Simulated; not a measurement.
Ni+, configuration [Ar] 3d9.

Calculated with a radial shooting solver on a logarithmic mesh with Libxc functionals: scalar-relativistic Kohn-Sham, r2SCAN, spin-polarised, spherical densities, finite nucleus; open shells are filled with parallel spins first; meta-GGA in the generalised Kohn-Sham scheme; Fermi nuclear charge, rms radius 3.7757 fm.

Energy parts (eV):
| part | energy |
|---|---|
| total | -41376.103 |
| kinetic | 41951.200 |
| electron-nucleus | -99221.356 |
| Hartree | 17623.623 |
| exchange-correlation | -1729.571 |

Orbitals (lengths in bohr, moments of r in powers of bohr; r(max) is where P^2 peaks):
| orbital | occ. | eigenvalue (eV) | r(max) | <r^2> |
|---|---|---|---|---|
| 1s up | 1 | -8241.791 | 0.03540 | 0.003938 |
| 1s down | 1 | -8241.795 | 0.03540 | 0.003938 |
| 2s up | 1 | -994.4649 | 0.2043 | 0.07059 |
| 2s down | 1 | -993.7803 | 0.2043 | 0.07053 |
| 2p up | 3 | -854.2181 | 0.1649 | 0.05687 |
| 2p down | 3 | -853.6999 | 0.1648 | 0.05681 |
| 3s up | 1 | -118.5093 | 0.6399 | 0.6386 |
| 3s down | 1 | -117.1029 | 0.6403 | 0.6402 |
| 3p up | 3 | -77.5235 | 0.6491 | 0.7285 |
| 3p down | 3 | -76.1322 | 0.6496 | 0.7318 |
| 3d up | 5 | -13.4795 | 0.6412 | 1.507 |
| 3d down | 4 | -12.2520 | 0.6441 | 1.611 |

The highest occupied level is 3d down at -12.252 eV. The spin density at the nucleus is -0.2276 e/bohr^3 (1s 0.0045, 2s -0.7641, 3s 0.5320). Summed over all electrons, <r^2> = 20.13 bohr^2, which gives a Langevin (diamagnetic) susceptibility term of -15.9 x 10^-6 cm^3/mol. The electron density at the nucleus is 1.975e+04 e/bohr^3 (large components only).

Timing: the run behind this took 0.18 s of wall time on one thread (processor not recorded).
